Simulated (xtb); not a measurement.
Input for xtb:
```
$ xtb mol.xyz --gfn 2 --json

# file mol.xyz
5

Si     0.02863441    -0.01627765     0.49106656
Cl    -1.24158057    -1.43679456    -0.14881741
Cl    -0.64009829     1.79232122    -0.07685298
Cl     1.85144867    -0.33834186    -0.29276296
H      0.11303141    -0.06425436     1.93843503
```

Problem. Estimate the total energy that GFN2-xTB run with xtb returns for this input.

Solution. -16.0206 Eh

Problem. Predict the HOMO-LUMO gap from GFN2-xTB.

Solution. 6.66 eV

Problem. Give the dipole moment at the level GFN2-xTB.

Solution. 1.235 D

Problem. What partial charges in atom order does GFN2-xTB give?

Solution. Si1 0.53, Cl2 -0.18, Cl3 -0.18, Cl4 -0.18, H5 -0.01
